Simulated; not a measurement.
Reactions of C₂H₄OZn (`O=C[CH2][ZnH]`).

Gas-phase electronic energies from the program, PBE0-D4/def2-TZVP geometries. CCSD(T)/CBS adds triple-zeta CCSD(T) − MP2 to the extrapolated MP2 energy (def2 sets, frozen cores). This one scheme is used for every species. Functionals use def2-TZVPP. Elements past krypton have def2 core potentials. For Hf outer-core shells are correlated without core-valence functions, which leaves a few kJ/mol of doubt a bond. Scalar relativity is left out up to krypton. Each species was taken in one conformer, which may not be the lowest.

```json
{"reaction": "`O=C[CH2][ZnH]` + `O[SiH3]` → `[SiH3][O][ZnH]` + `CC=O`", "CCSD(T)/CBS(def2) (kJ/mol)": "-77"}
{"reaction": "`O=C[CH2][ZnH]` + `C[O][Hf]([Cl])([N](C)C)[N](C)C` → `[CH3][Zn][CH2]C=O` + `C[NH][Hf]([Cl])([O]C)[N](C)C`", "CCSD(T)/CBS(def2) (kJ/mol)": "?"}
{"reaction": "`O=C[CH2][ZnH]` + CH₃SH → `CS[CH2][ZnH]` + `C=O`", "CCSD(T)/CBS(def2) (kJ/mol)": "56"}
{"reaction": "`O=C[CH2][ZnH]` + `CC[SiH2]O` → `O[SiH2][CH2][ZnH]` + `CCC=O`", "CCSD(T)/CBS(def2) (kJ/mol)": "-17"}
{"reaction": "`O=C[CH2][ZnH]` + `C=CCN` → `C=[CH][ZnH]` + `NCCC=O`", "CCSD(T)/CBS(def2) (kJ/mol)": "23"}
{"reaction": "`O=C[CH2][ZnH]` + `[SiH3]Cl` → `Cl[SiH2][ZnH]` + `CC=O`", "CCSD(T)/CBS(def2) (kJ/mol)": "-15"}
{"reaction": "`O=C[CH2][ZnH]` + `CB(C)S` → `C[B](C)[ZnH]` + `O=CCS`", "CCSD(T)/CBS(def2) (kJ/mol)": "187"}
{"reaction": "`O=C[CH2][ZnH]` + CH₃OH → `C[O][ZnH]` + `CC=O`", "CCSD(T)/CBS(def2) (kJ/mol)": "?"}
{"reaction": "`O=C[CH2][ZnH]` + `OCO` → `O=CCOCO` + `[ZnH2]`", "CCSD(T)/CBS(def2) (kJ/mol)": "92"}
{"reaction": "`O=C[CH2][ZnH]` + `C=CCO[SiH3]` → `[SiH3]O[CH2][ZnH]` + `C=CCC=O`", "CCSD(T)/CBS(def2) (kJ/mol)": "?"}
```

Fill in the missing values. (An estimate is asked.)

Computed: `O=C[CH2][ZnH]` + `C[O][Hf]([Cl])([N](C)C)[N](C)C` → `[CH3][Zn][CH2]C=O` + `C[NH][Hf]([Cl])([O]C)[N](C)C`: -56.0 kJ/mol; `O=C[CH2][ZnH]` + CH₃OH → `C[O][ZnH]` + `CC=O`: -39.8 kJ/mol; `O=C[CH2][ZnH]` + `C=CCO[SiH3]` → `[SiH3]O[CH2][ZnH]` + `C=CCC=O`: +47.2 kJ/mol.

Largest T1 diagnostic: 0.017, for `C[O][ZnH]`.

Wall times of runs on species here (3 to 25 atoms): PBE0-D4/def2-TZVPP single point (29 runs), 0.35 to 18 s each on 2 to 4 threads, plus one NVIDIA H100 GPU for 3 of the runs; PBE0-D4/def2-TZVP vibrational analysis (21 runs), 4 s to 3.1 min each on 2 to 4 threads. They ran on various AMD EPYC, Arm Neoverse and Intel Xeon processors (where recorded). Some hosts and some GPUs were shared, so the times are rough. The program was a development build.
